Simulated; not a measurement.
HOZn (SMILES [OH][Zn+]), charge +1, singlet, geometry from GFN2-xTB (such geometries of metal compounds can be far from the true shape). Base run: PBE/6-31G.

Here is a job for the program.
Input:
```yaml
crystal:
  periodic: [false, false, false]
  atoms:
    - {symbol: Zn, position_ang: [-0.27093353, -0.14930649, -0.25641287]}
    - {symbol: O, position_ang: [0.88638751, 0.38915537, 0.84414032]}
    - {symbol: H, position_ang: [1.03690579, 1.36595177, 0.93926352]}
basis:
  gaussian:
    orbitals: 6-31G
hamiltonian:
  xc: pbe
total_charge: 1
```

Variants of this job, named by their change:

| change | ΔE vs base (kcal/mol) | <S^2> |
|---|---|---|
| base | 0.000 | 0.000 |
| charge = 1; multiplicity = 3 | (withheld) | (withheld) |
| charge = 0; multiplicity = 2 | -186.6 | 0.751 |
| charge = 2; multiplicity = 4; reference = restricted open-shell | (withheld) | 3.750 |
| charge = 2; multiplicity = 2 | 411.3 | 0.753 |
| reference = unrestricted | 0.000 | 0.000 |
| charge = 3; multiplicity = 1 | 1133.9 | 0.000 |
| charge = 1; multiplicity = 5 | 279.2 | 6.003 |
| charge = 2; multiplicity = 4 | 541.9 | 3.753 |

Task: What belongs in the gaps?

Result: 
- charge = 1; multiplicity = 3, ΔE vs base (kcal/mol): 57.64
- charge = 1; multiplicity = 3, <S^2>: 2.002
- charge = 2; multiplicity = 4; reference = restricted open-shell, ΔE vs base (kcal/mol): 542.9

All states are at the same geometry, so the differences are vertical. Another spin state of an ion may lie lower. Anions depend strongly on diffuse functions, and one that lies above the neutral species isn't bound at this level. A row whose <S^2> is well above S(S+1) is a mixture of spin states.
